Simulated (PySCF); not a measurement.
Distorted geometries of [WO3(CH3)]−

[WO3(CH3)]− (singlet). PySCF 2.14.0, RKS r2SCAN, W def2-SVP with ECP60, O def2-SVP, C def2-SVP, H def2-SVP; non-relativistic Hamiltonian with scalar-relativistic core potentials where named; density fitting; no spin-orbit coupling. Relaxed geometry:

```xyz
8

W     0.0000    0.0587   -0.2832
O     1.4622    0.3024   -1.2315
O     0.0000    1.0041    1.2017
O    -1.4622    0.3024   -1.2315
C     0.0000   -2.0176    0.3075
H     0.0000   -2.6722   -0.5819
H     0.8941   -2.2570    0.9094
H    -0.8941   -2.2570    0.9094
```

Problem. Order these distorted geometries by energy above the relaxed one, lowest first.
A.
```xyz
8

W     0.0906   -0.1597   -0.3350
O     1.4317    0.3633   -1.2963
O    -0.1726    1.1310    1.2733
O    -1.1684    0.4474   -0.9420
C    -0.1540   -2.0687    0.0979
H    -0.3501   -2.7003   -0.6106
H     1.0901   -2.2334    0.9379
H    -0.7673   -2.3159    0.8746
```
B.
```xyz
8

W     0.0082   -0.0554   -0.0968
O     1.3277    0.2381   -1.4405
O    -0.0632    1.3082    1.2215
O    -1.4948    0.1178   -1.3502
C    -0.0470   -1.8889    0.1110
H     0.0147   -2.8642   -0.4505
H     0.9044   -2.2227    0.8768
H    -0.6500   -2.1693    1.1286
```
C.
```xyz
8

W    -0.0283    0.0354   -0.2933
O     1.4410    0.3394   -1.2478
O     0.0111    0.9787    1.2322
O    -1.4342    0.3065   -1.2383
C     0.0185   -2.0421    0.3014
H    -0.0203   -2.6453   -0.5830
H     0.8843   -2.2500    0.9255
H    -0.8721   -2.2588    0.9031
```

Solution. C (0.13 eV), B (4.41 eV), A (6.35 eV).

Problem. Which forces (eV/Å) act in the one that lies 0.13 eV up?

Solution. 
```
W    3.07  0.86  1.99
O   -0.75 -0.30  0.40
O   -0.29 -0.72 -1.18
O   -1.90  0.25 -1.07
C   -0.55  1.02  0.48
H    0.18 -0.84 -0.82
H    0.51 -0.19  0.07
H   -0.26 -0.07  0.12
```
Forces carry noise of the integration grid, about 0.01 to 0.03 eV/Å.

No frequency check is given that shows the relaxed geometry to be a minimum.

Cost: 4 timed runs behind this (inputs of 8 atoms) took 4.1 s to 2.7 min of wall time each, on 2 threads of AMD EPYC 9R45 (Zen 5). The hosts were shared with other jobs.
